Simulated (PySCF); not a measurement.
Geometries of 3 isomers of C6H3N, from PBE0-D3(BJ)/def2-SVP geometry optimisation, gas phase in PySCF. One conformer each, no zero-point energy, no frequencies.

Problem. Which isomer lies lowest at this level?
A.
```xyz
10
angstrom
C     -1.453    2.292    0.026
C     -1.293    1.106    0.196
C     -1.103   -0.328    0.402
C      0.290   -0.750    0.309
C      1.447   -1.111    0.235
C      2.756   -1.524    0.153
N      3.861   -1.877    0.086
H     -1.598    3.346   -0.126
H     -1.697   -0.895   -0.337
H     -1.496   -0.619    1.393
```
B.
```xyz
10
angstrom
C     -2.148    0.655   -1.377
C     -1.050    0.316   -0.501
C     -0.123    0.029    0.240
C      0.911   -0.291    1.065
C      1.841   -0.579    1.807
C      2.880   -0.901    2.637
N      3.765   -1.176    3.342
H     -1.947    1.597   -1.911
H     -2.308   -0.135   -2.127
H     -3.081    0.778   -0.806
```
C.
```xyz
10
angstrom
C     -2.347    1.077   -0.129
C     -1.455    0.135   -0.030
C     -0.554   -0.827    0.072
C      0.829   -0.621   -0.156
C      2.024   -0.473   -0.345
C      3.368   -0.297   -0.559
N      4.508   -0.149   -0.740
H     -2.851    1.278   -1.081
H     -2.614    1.697    0.734
H     -0.876   -1.840    0.348
```

Solution. B. That is `CC#CC#CC#N` (methylcyanodiacetylene), 6.1 kcal/mol below the next.

```tsv
SMILES	atoms numbered as above	E (Eh)	relative (kcal/mol)	relative (kJ/mol)	dipole (D)
CC#CC#CC#N	[CH3:1][C:2]#[C:3][C:4]#[C:5][C:6]#[N:7]	-284.50785	0.0	0.0	6.34
C=C=CC#CC#N	[CH2:1]=[C:2]=[CH:3][C:4]#[C:5][C:6]#[N:7]	-284.49812	6.1	25.6	5.54
C#CCC#CC#N	[CH:1]#[C:2][CH2:3][C:4]#[C:5][C:6]#[N:7]	-284.48143	16.6	69.4	4.69
```

Run times: 3 timed runs behind this (PBE0-D3(BJ)/def2-SVP geometry optimisation; inputs of 10 atoms) needed 8.6 to 30 s of wall time each, on one thread of Arm Neoverse V2 (where recorded). Some hosts were shared with other jobs.
